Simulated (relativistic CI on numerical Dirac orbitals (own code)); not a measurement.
## Sensitivity of the levels of Lr7+ to α and to the nuclear radius

Computed by Dirac-Coulomb-Breit CI, orbitals from a KLI potential per configuration, derivatives by finite differences, unscaled Slater integrals, QED left out (own radial code, finite nucleus).

Configurations in the expansion (outside the closed core [Kr] 4d10 4f14 5s2 5d10): 5p6 5f10 6s2 6p6, 5p6 5f12 6s2 6p4, 5p6 5f9 6s2 6p6 7s, 5p6 5f12 6p6, 5p6 5f11 6s 6p6, 5p4 5f12 6s2 6p6. Levels of other configurations are missing.

With x = (α/α₀)² − 1 an excitation energy changes as ω = ω₀ + qx; K = 2q/ω₀ is the relative enhancement. Terms are leading LS components, so labels can repeat. The field-shift factor is F = δν/δ⟨r²⟩ for the transition from the lowest level.

Lowest level 5p6 5f10 6s2 6p6 5I_8.

```csv
Level,ω₀ (cm⁻¹),q (cm⁻¹),K,F (GHz/fm²)
5p6 5f10 6s2 6p6 3G_5,16851.9,-1464,-0.174,1.84
5p6 5f10 6s2 6p6 5I_7,18751.9,17500,1.87,8.99
5p6 5f10 6s2 6p6 3D_2,20460.7,-3345,-0.327,2.09
5p6 5f10 6s2 6p6 3H_6,21375.3,7299,0.683,4.89
5p6 5f10 6s2 6p6 3F_4,27722.2,3686,0.266,4.42
5p6 5f10 6s2 6p6 3F_4,30156.5,6675,0.443,6.15
5p6 5f10 6s2 6p6 3K_8,32037.3,12810,0.8,9.88
5p6 5f10 6s2 6p6 5I_5,32061.7,20020,1.25,11.6
5p6 5f10 6s2 6p6 5G_6,35299.6,17900,1.01,10.9
5p6 5f10 6s2 6p6 5S_2,35855.3,11690,0.652,9.39
5p6 5f10 6s2 6p6 3G_4,36492.8,12210,0.669,9.33
5p6 5f10 6s2 6p6 5F_3,38288.0,16770,0.876,11.6
5p6 5f10 6s2 6p6 3D_1,39418.3,15530,0.788,11.6
```

At this charge configurations can still be misplaced by up to about 7 % of their energy. Terms inside the open d or f shell come out 10 to 20 % too wide with unscaled integrals. Levels and lines within the n = 5 or 6 shells can be off by up to 10 % or somewhat more, and those that change n by about 2 %, since core polarisation is missing.
